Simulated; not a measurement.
`BO[CH2][AlH2]` and `BOCCO` differ in one atom or group.

PBE0-D4/def2-TZVP geometries, multiplicity 1. Each molecule was computed in one conformer, which needn't be the lowest.

```tsv
property	`BO[CH2][AlH2]`
LUMO energy (PBE/def2-TZVPP) / eV	-2.44
size of the dipole moment (B3LYP/def2-TZVPP) / D	1.56
HOMO energy (ωB97M-V/def2-TZVPP) / eV	-9.99
LUMO energy (B3LYP/def2-TZVPP) / eV	-1.87
size of the dipole moment (PBE/def2-TZVPP) / D	1.58
LUMO energy (PBE0/def2-TZVPP) / eV	-1.64
```

Problem. What does the change do to each property? (Estimate.)

Solution. The calculation gave: 
| property | `BOCCO` | shift |
| --- | --- | --- |
| LUMO energy (PBE/def2-TZVPP) / eV | -1.48 | 0.96 |
| size of the dipole moment (B3LYP/def2-TZVPP) / D | 1.59 | 0.03 |
| HOMO energy (ωB97M-V/def2-TZVPP) / eV | -10.63 | -0.64 |
| LUMO energy (B3LYP/def2-TZVPP) / eV | -0.76 | 1.11 |
| size of the dipole moment (PBE/def2-TZVPP) / D | 1.53 | -0.05 |
| LUMO energy (PBE0/def2-TZVPP) / eV | -0.50 | 1.14 |

With PBE0 the HOMO falls by 0.45 eV and the LUMO rises by 1.14 eV, so the gap widens by about 1.59 eV. PBE moves the HOMO by -0.09 eV and ωB97M-V by -0.64 eV. Dipoles are sizes alone; their direction can turn.

B3LYP here is the variant with VWN-RPA as its local correlation; programs differ in this.

Positive LUMOs are unbound, so they and the gaps depend on the basis.

Wall-clock times of runs on species here (10 to 12 atoms): PBE0-D4/def2-TZVPP single point (2 runs), 2.9 to 4 s each on 2 to 4 threads; B97M-V/def2-TZVPP single point, 9 s on 2 threads; PBE0-D4/def2-TZVP relaxation (2 runs), 45 to 48 s each on 2 to 4 threads; PBE0-D4/def2-TZVP vibrational analysis, 2.4 min on 2 threads. They ran on Arm Neoverse V1 or Intel Xeon Platinum 8259CL. The hosts were shared with other jobs. The program was a development build.
